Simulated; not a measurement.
Isolated molecules relaxed with PBE0-D4/def2-TZVP; ΔE leaves out vibrations. CBS: MP2 limit from def2 TZ/QZ plus the TZ coupled-cluster correction, frozen cores. Functionals use def2-TZVPP. B3LYP here is the variant with VWN-RPA as its local correlation; programs differ in this. For Se outer-core shells are correlated without core-valence functions, which leaves a few kJ/mol of doubt a bond. Scalar relativity is left out up to krypton. One conformer a species, not always the lowest.

Reaction (substitution at a C–C bond): `CC1CCCS1` + `FB(Cl)[SeH]` → `C[Se]B(F)Cl` + `C1CCSC1`

`CC1CCCS1`:

Z-matrix (Å, degrees):
```
C
C 1 1.514
H 1 1.092 2 110.6
H 1 1.092 2 111.5 3 -120.2
H 1 1.094 2 110.3 3 120.2
C 2 1.521 1 114.3 3 -58.1
S 2 1.833 1 111.5 3 60.8
H 2 1.095 1 109.3 3 179.2
C 6 1.518 2 107.1 1 160.5
H 6 1.096 2 109.1 1 41.7
H 6 1.094 2 110.8 1 -76.6
C 7 1.820 2 94.7 1 -138.2
H 9 1.094 6 109.7 2 68.8
H 9 1.093 6 112.4 2 -171.5
H 12 1.092 7 109.3 2 106.5
H 12 1.090 7 109.4 2 -135.0
```

`FB(Cl)[SeH]`:

Z-matrix (Å, degrees):
```
B
F 1 1.317
Se 1 1.936 2 117.5
Cl 1 1.748 2 118.6 3 180.0
H 3 1.466 1 94.2 2 180.0
```

`C[Se]B(F)Cl`:

Cartesian coordinates in Å:
```
C -0.033 1.188 -0.597
Se -1.263 0.066 0.414
B -0.129 -1.445 0.786
F -0.637 -2.446 1.479
Cl 1.539 -1.565 0.256
H -0.588 2.086 -0.862
H 0.823 1.447 0.020
H 0.287 0.669 -1.496
```

`C1CCSC1`:

```xyz
13

C     0.302    0.074   -0.992
C     0.844    0.481    0.369
C     0.210   -0.459    1.381
S    -1.502   -0.728    0.816
C    -1.207   -0.024   -0.839
H     0.575    0.784   -1.777
H     0.708   -0.904   -1.271
H     0.548    1.512    0.589
H     1.935    0.432    0.412
H     0.734   -1.417    1.413
H     0.192   -0.042    2.388
H    -1.664   -0.671   -1.589
H    -1.676    0.961   -0.901
```

| level | ΔE (eV) |
| --- | --- |
| PBE-QIDH | 0.07 |
| r2SCAN | 0.05 |
| B3LYP | 0.03 |
| BHLYP | 0.06 |

**Question.** What does CCSD(T)/CBS give? (Estimate.)

**Answer.** Computed: +0.07 eV. The listed levels differ from it by 0.00, -0.02, -0.04, -0.01 eV.

Largest T1 diagnostic among the species: 0.011.

Leaving LDA and LC-ωPBE aside and taking each functional with its dispersion term where it has one, the values, not all of them listed here, spread over 0.06 eV, from BLYP-D4 to B97M-V. LDA lies +0.11 eV from PBE without D4. At CCSD(T), def2-SVP lies +0.18 eV from the extrapolated value and def2-TZVPP +0.00 eV.

CCSD(T)/CBS has its own doubt, a few kJ/mol and more with outer-core shells, so smaller differences from it don't rank the levels.

Wall-clock times of runs on species here (5 to 16 atoms): BLYP-D4/def2-TZVPP single point (4 runs), 1.1 to 2.3 s each on 2 to 4 threads, plus one NVIDIA H100 GPU for one of the runs; LC-wPBE/def2-TZVPP single point (3 runs), 1.8 to 3.1 s each on 2 to 4 threads, plus one NVIDIA H100 GPU for one of the runs; PBE0-D4/def2-TZVP relaxation (4 runs), 11 to 26 s each on 2 to 4 threads, plus one NVIDIA H100 GPU for one of the runs; PBE0-D4/def2-TZVP vibrational analysis (4 runs), 62 s to 3.5 min each on 2 to 4 threads, plus one NVIDIA H100 GPU for one of the runs. They ran on various AMD EPYC, Arm Neoverse and Intel Xeon processors. The hosts and some GPUs were shared, and the program was a development build.
